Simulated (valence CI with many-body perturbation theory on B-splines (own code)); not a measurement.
## Ds47+: what the settings do

Calculated by configuration interaction combined with many-body perturbation theory (CI+MBPT): three valence electrons over a frozen Dirac-Fock core [Kr] 4d10 4f14, radial functions for each j: 6 s, 6 p, 5 d, 3 f, 1 g, with the one-electron correlation potential Σ1, the two-electron term Σ2, the three-electron term Σ3, Breit, model QED; selected CI, second order for the rest, scaled by the run's own slope (own B-spline code, finite nucleus).

The last digits are not significant, and no measured levels were compared; by estimate large intervals hold to a few tenths of a per cent, small ones and those within an open d or f shell to about a per cent. The list stops below the first excitations out of the core. The start configuration was taken from a lighter ion of the sequence.

The reference run has the lowest level (5s^2 5p1/2) J=1/2 and an ionisation energy of 2182.70 eV. Its largest variational space holds 1664 state functions.

Levels are named by their leading jj configuration (3d3/2^4 stands for four electrons in 3d with j = 3/2), which in mixed levels can hold well under half, so a name can repeat and another be missing. Letters in brackets count levels of one name in rising energy.

Changed runs:
A. factor on the speed of light 1 → 100; QED terms on → off
B. shift of the energy in Σ1 (hartree) 0 → 13.889
C. lowest core n in screening and Σ2 2 → 3; Breit term on → off; QED terms on → off
D. Davidson tolerance 2e-05 → 0.03 (bad on purpose)

Excitation energies of the reference run in cm⁻¹, and shifts in cm⁻¹:

```json
{"Level": "(5s 5p1/2^2) J=1/2", "Reference": "874711", "A": "-302517", "B": "+1629", "C": "+1046", "D": "0"}
{"Level": "(5s^2 5p3/2) J=3/2", "Reference": "1956310", "A": "-1956194", "B": "+1794", "C": "+21080", "D": "0"}
{"Level": "(5s 5p1/2 5p3/2) J=3/2 [a]", "Reference": "2733030", "A": "-2160796", "B": "+3409", "C": "+22169", "D": "0"}
{"Level": "(5s 5p1/2 5p3/2) J=5/2", "Reference": "2794440", "A": "", "B": "+3404", "C": "+22548", "D": "0"}
{"Level": "(5s 5p1/2 5p3/2) J=3/2 [b]", "Reference": "2867510", "A": "-2189079", "B": "+3381", "C": "+22427", "D": "0"}
{"Level": "(5s 5p1/2 5p3/2) J=1/2", "Reference": "2872580", "A": "", "B": "+3405", "C": "+22264", "D": "0"}
{"Level": "Ionisation energy (eV)", "Reference": "2182.70", "A": "-292.57", "B": "+0.22", "C": "+4.83", "D": "0"}
```

A blank means that the level has no clear partner in that run.

No effect on these energies: D.

Time and hardware: 5 timed runs behind this took 32 to 39 s of wall time each (median 39 s), on one thread of Intel Xeon 6975P-C (Granite Rapids). The hosts were shared, so the times are rough.
